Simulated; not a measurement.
**Abstraction of F: C2H3FSn + C3H4B → C2H3Sn + C3H4BF**

Gas-phase species: C2H3FSn `C#[C][SnH2][F]`, singlet; C3H4B `C#C[B]C`, doublet; C2H3Sn `C#[C][SnH2]`, doublet; C3H4BF `C#CB(C)F`, singlet. A radical takes F: the energy is the difference in strength between the Sn–F bond broken and the B–F bond made.

Shapes, held fixed at every level: PBE0-D4/def2-TZVP. Programs: an electronic-structure code. The zero-point and thermal change to 298 K, harmonic and unscaled (PBE0-D4/def2-TZVP), is +5.3 kJ/mol.

Task: Estimate ΔH(298 K) of this reaction.

Result: B2PLYP/def2-TZVPP gives ΔH(298 K) = -193.2 kJ/mol; the levels span -208.8 to -181.2. The median of the levels is -189.2. No measured value is set beside it here. Spin contamination: C3H4B (⟨S²⟩ up to 0.91), C2H3Sn (⟨S²⟩ up to 0.79). Open shells run unrestricted. For atoms past krypton def2 sets carry core potentials with scalar relativity. Outer-core shells of Sn are correlated, in sets that cover them unevenly.

```
              level                    kind  ΔH(298 K) (kJ/mol)
        HF/def2-SVP            Hartree–Fock              -208.8
      HF/def2-TZVPP            Hartree–Fock              -189.4
  PBE-D4/def2-TZVPP                     GGA              -181.2
B3LYP-D4/def2-TZVPP           global hybrid              -188.0
BHLYP-D4/def2-TZVPP           global hybrid              -194.6
 PBE0-D4/def2-TZVPP           global hybrid              -189.0
 wB97X-V/def2-TZVPP  range-separated hybrid              -189.0
  B2PLYP/def2-TZVPP           double hybrid              -193.2
```

Cost: 36 timed runs behind this (inputs of 6 to 9 atoms) needed 1.6 s to 3.9 min of wall time each (median 6.5 s), on 2 threads of AMD EPYC 7R13 (where recorded), plus one NVIDIA H100 GPU for one of the runs. Some hosts and some GPUs were shared with other jobs. The program was a development build.
